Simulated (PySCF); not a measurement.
Isomers of C7H11NSi.

All values: PBE0/pcSseg-1 (PySCF) at GFN2-xTB geometries, gas phase, one conformer each.

Task: Rank by the lowest Hirshfeld charge on any atom, lowest value first.
A. `[CH3:1][C@@H:2]1[SiH2:3][CH:4]=[C:5]1[C:6]#[C:7][CH2:8][NH2:9]` with C7–C8–N9–H 59° and -59°
B. `[CH:1]1=[N:2][C@H:3]2[SiH2:4][CH2:5][CH2:6][CH2:7][C:8]2=[CH:9]1` with C1–N2–C3–Si4 -105°, N2–C3–Si4–C5 160°, C3–Si4–C5–C6 -50°, Si4–C5–C6–C7 58°
C. `[CH3:1][SiH:2]([CH3:3])[CH2:4][CH2:5][C:6]#[C:7][C:8]#[N:9]` with C1–Si2–C4–C5 -64°, Si2–C4–C5–C6 -178°
D. `[CH:1]#[C:2][C@H:3]([SiH3:4])/[N:5]=[C:6](/[CH3:7])[CH:8]=[CH2:9]` with C2–C3–N5–C6 -151°, N5–C6–C8–C9 -174°
E. `[CH2:1]=[C:2]([CH3:3])[C@@H:4]1[CH2:5][SiH2:6][C@H:7]1[C:8]#[N:9]` with C1–C2–C4–C5 -138°
F. `[cH:1]1[cH:2][cH:3][n:4]([CH:5]2[CH2:6][SiH2:7][CH2:8]2)[cH:9]1` with C3–N4–C5–C6 -57°

Result: E (-0.251 e), A (-0.235 e), C (-0.214 e), B (-0.188 e), F (-0.169 e), D (-0.138 e).

Task: Rank by HOMO–LUMO gap, lowest first.
A. `[CH:1]1=[N:2][C@H:3]2[SiH2:4][CH2:5][CH2:6][CH2:7][C:8]2=[CH:9]1` with C1–N2–C3–Si4 -105°, N2–C3–Si4–C5 160°, C3–Si4–C5–C6 -50°, Si4–C5–C6–C7 58°
B. `[CH2:1]=[CH:2][CH2:3][Si@H:4]1[CH2:5][C@@H:6]([C:7]#[N:8])[CH2:9]1` with C1–C2–C3–Si4 109°, C2–C3–Si4–C5 -169°, C3–Si4–C5–C6 124°, Si4–C5–C6–C7 -131°, C5–C6–C9–Si4 11°, C3–Si4–C9–C6 -123°
C. `[CH3:1][C@@H:2]1[SiH2:3][CH:4]=[C:5]1[C:6]#[C:7][CH2:8][NH2:9]` with C7–C8–N9–H 59° and -59°
D. `[CH:1]#[C:2][C@@H:3]1[CH2:4][N:5]([CH3:6])[SiH2:7][C:8]1=[CH2:9]` with C2–C3–C4–N5 -158°, C3–C4–N5–C6 -170°, C4–N5–Si7–C8 -16°, N5–Si7–C8–C9 175°
E. `C[C@@H]1C=C(C#N)C[Si@@H]1C`
F. `[CH2:1]=[N:2][C:3]1=[CH:4][SiH2:5][C@H:6]2[CH2:7][C@@H:8]1[CH2:9]2` with C1–N2–C3–C4 54°

Result: F (5.50 eV), C (5.86 eV), D (6.08 eV), A (6.27 eV), E (6.46 eV), B (7.23 eV).

Task: Rank by LUMO energy, lowest first.
A. `C[C@@H]1C=C(C#N)C[Si@@H]1C`
B. `[CH:1]1=[N:2][C@H:3]2[SiH2:4][CH2:5][CH2:6][CH2:7][C:8]2=[CH:9]1` with C1–N2–C3–Si4 -105°, N2–C3–Si4–C5 160°, C3–Si4–C5–C6 -50°, Si4–C5–C6–C7 58°
C. `[CH:1]#[C:2][C@:3]1([N:4]2[CH2:5][CH2:6]2)[CH2:7][CH2:8][SiH2:9]1` with C2–C3–N4–C5 32°, C3–N4–C5–C6 -110°, C2–C3–C7–C8 -140°, C3–C7–C8–Si9 15°, C7–C8–Si9–C3 -12°
D. `[CH:1]#[C:2][C@@H:3]1[CH2:4][N:5]([CH3:6])[SiH2:7][C:8]1=[CH2:9]` with C2–C3–C4–N5 -158°, C3–C4–N5–C6 -170°, C4–N5–Si7–C8 -16°, N5–Si7–C8–C9 175°
E. `[CH:1]#[C:2][C@H:3]([SiH3:4])/[N:5]=[C:6](/[CH3:7])[CH:8]=[CH2:9]` with C2–C3–N5–C6 -151°, N5–C6–C8–C9 -174°
F. `[CH2:1]=[C:2]([CH3:3])[C@@H:4]1[CH2:5][SiH2:6][C@H:7]1[C:8]#[N:9]` with C1–C2–C4–C5 -138°

Result: E (-1.46 eV), A (-1.06 eV), B (-0.69 eV), F (-0.46 eV), D (-0.30 eV), C (0.10 eV).

All values together:

```
                       SMILES  μ (D)  HOMO (eV)  LUMO (eV)  lowest IAO charge (e)  highest IAO charge (e)  lowest Hirshfeld charge (e)  highest Hirshfeld charge (e)
     C#C[C@]1(N2CC2)CC[SiH2]1   0.25      -6.73       0.10             -0.540 (C)             +0.761 (Si)                   -0.163 (C)                   +0.350 (Si)
    C=CC[Si@H]1C[C@@H](C#N)C1   4.34      -7.43      -0.19             -0.542 (C)             +0.908 (Si)                   -0.241 (N)                   +0.388 (Si)
C=C(C)[C@@H]1C[SiH2][C@H]1C#N   4.75      -7.42      -0.46             -0.548 (C)             +0.765 (Si)                   -0.251 (N)                   +0.374 (Si)
  C#C[C@H]([SiH3])/N=C(/C)C=C   2.28      -7.03      -1.46             -0.438 (C)             +0.630 (Si)                   -0.138 (N)                   +0.319 (Si)
            C[SiH](C)CCC#CC#N   5.84      -8.13      -1.03             -0.721 (C)             +0.925 (Si)                   -0.214 (C)                   +0.387 (Si)
      C[C@@H]1[SiH2]C=C1C#CCN   0.48      -6.84      -0.97             -0.562 (N)             +0.730 (Si)                   -0.235 (N)                   +0.337 (Si)
   C[C@@H]1C=C(C#N)C[Si@@H]1C   5.01      -7.52      -1.06             -0.718 (C)             +0.908 (Si)                   -0.231 (N)                   +0.390 (Si)
     C1=N[C@H]2[SiH2]CCCC2=C1   3.01      -6.96      -0.69             -0.547 (C)             +0.787 (Si)                   -0.188 (N)                   +0.354 (Si)
    [H]/N=C(\CC#C[SiH3])C1CC1   1.44      -7.27      -0.29             -0.470 (N)             +0.636 (Si)                   -0.229 (N)                   +0.336 (Si)
C=NC1=C[SiH2][C@H]2C[C@@H]1C2   1.21      -6.59      -1.08             -0.515 (C)             +0.751 (Si)                   -0.179 (C)                   +0.325 (Si)
    C#C[C@@H]1CN(C)[SiH2]C1=C   0.66      -6.38      -0.30             -0.511 (N)             +0.874 (Si)                   -0.175 (N)                   +0.360 (Si)
         c1ccn(C2C[SiH2]C2)c1   2.12      -6.02       0.18             -0.554 (C)             +0.729 (Si)                   -0.169 (C)                   +0.349 (Si)
```

Conformers: `[CH:1]#[C:2][C@:3]1([N:4]2[CH2:5][CH2:6]2)[CH2:7][CH2:8][SiH2:9]1` with C2–C3–N4–C5 32°, C3–N4–C5–C6 -110°, C2–C3–C7–C8 -140°, C3–C7–C8–Si9 15°, C7–C8–Si9–C3 -12°; `[CH2:1]=[CH:2][CH2:3][Si@H:4]1[CH2:5][C@@H:6]([C:7]#[N:8])[CH2:9]1` with C1–C2–C3–Si4 109°, C2–C3–Si4–C5 -169°, C3–Si4–C5–C6 124°, Si4–C5–C6–C7 -131°, C5–C6–C9–Si4 11°, C3–Si4–C9–C6 -123°; `[CH2:1]=[C:2]([CH3:3])[C@@H:4]1[CH2:5][SiH2:6][C@H:7]1[C:8]#[N:9]` with C1–C2–C4–C5 -138°; `[CH:1]#[C:2][C@H:3]([SiH3:4])/[N:5]=[C:6](/[CH3:7])[CH:8]=[CH2:9]` with C2–C3–N5–C6 -151°, N5–C6–C8–C9 -174°; `[CH3:1][SiH:2]([CH3:3])[CH2:4][CH2:5][C:6]#[C:7][C:8]#[N:9]` with C1–Si2–C4–C5 -64°, Si2–C4–C5–C6 -178°; `[CH3:1][C@@H:2]1[SiH2:3][CH:4]=[C:5]1[C:6]#[C:7][CH2:8][NH2:9]` with C7–C8–N9–H 59° and -59°; `[CH:1]1=[N:2][C@H:3]2[SiH2:4][CH2:5][CH2:6][CH2:7][C:8]2=[CH:9]1` with C1–N2–C3–Si4 -105°, N2–C3–Si4–C5 160°, C3–Si4–C5–C6 -50°, Si4–C5–C6–C7 58°; `[H]/[N:1]=[C:2](\[CH2:3][C:4]#[C:5][SiH3:6])[CH:7]1[CH2:8][CH2:9]1` with N1–C2–C3–C4 -124°, N1–C2–C7–C8 -34°; `[CH2:1]=[N:2][C:3]1=[CH:4][SiH2:5][C@H:6]2[CH2:7][C@@H:8]1[CH2:9]2` with C1–N2–C3–C4 54°; `[CH:1]#[C:2][C@@H:3]1[CH2:4][N:5]([CH3:6])[SiH2:7][C:8]1=[CH2:9]` with C2–C3–C4–N5 -158°, C3–C4–N5–C6 -170°, C4–N5–Si7–C8 -16°, N5–Si7–C8–C9 175°; `[cH:1]1[cH:2][cH:3][n:4]([CH:5]2[CH2:6][SiH2:7][CH2:8]2)[cH:9]1` with C3–N4–C5–C6 -57°.

Timing: 12 timed runs behind this (PBE0/pcSseg-1 NMR shielding; inputs of 20 atoms) took 38 s to 2.7 min of wall time each (median 76 s), on one thread of various Arm Neoverse and Intel Xeon processors (where recorded). Some hosts were shared with other jobs.
